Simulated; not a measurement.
One composition, many first guesses: [BFH]+. Multiplicity 1 throughout.

Atoms are numbered as in this geometry, which each start damages in one way:

```xyz
3

B     -0.0080     0.0000    -0.0001
F      1.1891     0.0263     0.0132
H     -1.1811    -0.0263    -0.0132
```
Charge +1, spin multiplicity 1.

Calculation: Hartree-Fock/def2-TZVP, restricted as run.

|  | start | first stationary point | final structure | point group | ΔE (kcal/mol) |
|---|---|---|---|---|---|
| A | bond B1-H3 stretched by 0.5 A | minimum | same bonds | C∞v | 0.0 |
| B | bond B1-F2 stretched by 0.5 A | minimum | same bonds | C∞v | 0.0 |
| C | all coordinates scaled by 0.88 | minimum | same bonds | C∞v | 0.0 |
| D | all coordinates scaled by 1.25 | minimum | same bonds | C∞v | 0.0 |
| E | positions of B1 and F2 exchanged | saddle of order 2 (C∞v; mode on H) | unit of FH + B held by a long B···F bond of 2.04 Å (total charge +1) | Cs | 85.4 |

A symmetric start tends to keep its symmetry and may stop on a saddle point; such points were followed down their imaginary modes. ΔE is the electronic energy of the final structure above the lowest one found. Bonds are judged by distance (1.2 times the sum of covalent radii, 1.32 for bridging hydrogen, 1.5 where pieces are held stiffly; atoms across a flat four-ring of two O, N, S or halogen bridges, and doubly bridged s-block atoms, are not joined). These are local relaxations, not a global search.
E: Which piece holds the charge is not read from the run.
